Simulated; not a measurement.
Program: an electronic-structure code. Geometries: PBE0-D4/def2-TZVP. ΔE: electronic, gas phase. CBS: MP2 limit from def2 TZ/QZ plus the TZ coupled-cluster correction, frozen cores. This one scheme is used for every species. Functionals use def2-TZVPP. One conformer a species, not always the lowest.

Reaction (ligand exchange at the Al–C bond): `[OH][AlH][CH2]F` + NH₃ → `[NH2][AlH][OH]` + `CF`

CCSD(T)/CBS gives -27.9 kcal/mol.

(1) Another level gave -26.5 kcal/mol. Which?
A. revPBE-D4/def2-TZVPP
B. r2SCANh-D4/def2-TZVPP
C. HF/def2-TZVPP
D. PBE0-D4/def2-TZVPP

Largest T1 diagnostic among the species: 0.012.

Answers

(1) D. PBE0-D4 -26.5, r2SCANh-D4 -27.9, revPBE-D4 -25.1, HF/def2-TZVPP -30.5 kcal/mol.

From BLYP to BHLYP (50 % exact exchange), in def2-TZVPP and without D4, ΔE moves by −2.6 kcal/mol. Leaving LDA and LC-ωPBE aside and taking each functional with its dispersion term where it has one, the values, not all of them listed here, spread over 3.7 kcal/mol, from BHLYP-D4 to revPBE-D4. LDA lies −0.9 kcal/mol from PBE without D4.

CCSD(T)/CBS has its own doubt, a few kJ/mol and more with outer-core shells, so smaller differences from it don't rank the levels.

Wall-clock times of runs on species here (4 to 8 atoms): revPBE-D4/def2-TZVPP single point (4 runs), 0.55 to 2.1 s each; PBE0-D4/def2-TZVP vibrational analysis (4 runs), 7.5 to 99 s each. They ran on 2 threads of AMD EPYC 7R13 or Arm Neoverse V1 (where recorded). Some hosts were shared, so the times are rough. The program was a development build.
